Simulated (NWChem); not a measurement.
```tsv
	SMILES	formula	geometry optimised at
A	O([SiH2]N)C	CH7NOSi	B3LYP/6-31G* (spherical d)
B	N([SiH2]O)C	CH7NOSi	B3LYP/6-31G* (spherical d)
C	NC[SiH2]O	CH7NOSi	B3LYP/6-31G* (spherical d)
D	C(F)([SiH2]F)F	CH3F3Si	PBE0/def2-SVP
```

Q: Rank by dipole moment, lowest first, as NWChem gives it at B3LYP/def2-SVP. Flexible species stand in one conformer each, which need not be the lowest.

A: A (0.56 D), C (1.25 D), B (2.18 D), D (2.61 D)
